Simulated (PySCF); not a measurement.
PySCF input:

```python
from pyscf import gto, scf, dft

mol = gto.M(
    atom='''
    Cs   -0.00000000   -0.00000000   -1.22009712
    Br    0.00000000    0.00000000    1.91729547
    ''',
    basis='def2-tzvpd',
    ecp='def2-tzvp',
    charge=0,
    spin=0,
    verbose=4,
)

mf = dft.RKS(mol, xc='tpssh').density_fit(auxbasis='def2-universal-jkfit')
mf.grids.level = 3
mf.conv_tol = 1e-9
mf.max_cycle = 100
mf.max_memory = 1500
mf.kernel()
if not mf.converged:
    mf = mf.newton()
    mf.kernel(mf.make_rdm1())
mf.analyze()
```

Q: What final total energy does it print?

A: -2594.31948 Eh (TPSSh/def2-TZVPD).
